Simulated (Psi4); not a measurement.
# MP2, SCS-MP2 and SOS-MP2 from spin components

System: trans-dichloroethylene (C2H2Cl2), singlet, geometry from GFN2-xTB. Level: MP2/aug-cc-pVDZ (Psi4 1.11). Sums are taken with unrounded values, so a last digit can differ.

Psi4 was given this input:
```
memory 2 GB

molecule {
0 1
Cl    2.10328556    0.36099099    0.01830268
C     0.55226406   -0.36482497   -0.00124048
C    -0.55226406    0.36482497    0.00124048
Cl   -2.10328556   -0.36099099   -0.01830268
H     0.55829032   -1.44326218   -0.01538865
H    -0.55829032    1.44326218    0.01538865
}

set {
  basis aug-cc-pvdz
}

energy('mp2')
print_variables()
```

It gave an SCF energy of -995.886037 Eh, a same-spin correlation energy of -0.155809 Eh and an opposite-spin one of -0.431391 Eh.

**Question.** Work out the MP2, SCS-MP2 (6/5 and 1/3) and SOS-MP2 (1.3 and 0) correlation and total energies.

**Answer.** MP2: -0.431391 + (-0.155809) = -0.587200 Eh, total -996.473237 Eh, as the program printed. SCS-MP2: 1.2 × (-0.431391) + (-0.155809)/3 = -0.569605 Eh, total -996.455642 Eh. SOS-MP2: 1.3 × (-0.431391) = -0.560808 Eh, total -996.446844 Eh. Opposite spins carry 73 % of the MP2 correlation; same-spin pairs are already kept apart by exchange.
